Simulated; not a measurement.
The numbers below are computed, except where a source is named.
Removal energies from the hassium ion Hs4+, [Rn] 5f14 6d4, by Delta-SCF beside the eigenvalue of the level emptied. Level of theory: scalar-relativistic Kohn-Sham, r2SCAN, spin-polarised, spherical densities, finite nucleus; meta-GGA in the generalised Kohn-Sham scheme; Fermi nuclear charge, rms radius of each element as measured or else 0.836 A^(1/3) + 0.57 fm (a radial shooting solver on a logarithmic mesh with Libxc functionals). Open shells are filled with parallel spins first.

| removed from | final configuration | Delta-SCF (eV) | -eigenvalue (eV) |
|---|---|---|---|
| 6d | [Rn] 5f14 6d3 | 51.828 | 45.830 |
| 6p | [Hg] 5f14 6p5 6d4 | 96.066 | 88.954 |
| 5f | [Rn] 5f13 6d4 | 96.500 | 86.321 |
| 6s | [Xe] 4f14 5d10 5f14 6s1 6p6 6d4 | 156.69 | 148.52 |

Run times: 5 timed runs behind this took 0.4 to 0.41 s of wall time each (median 0.41 s), on one thread (processor not recorded).
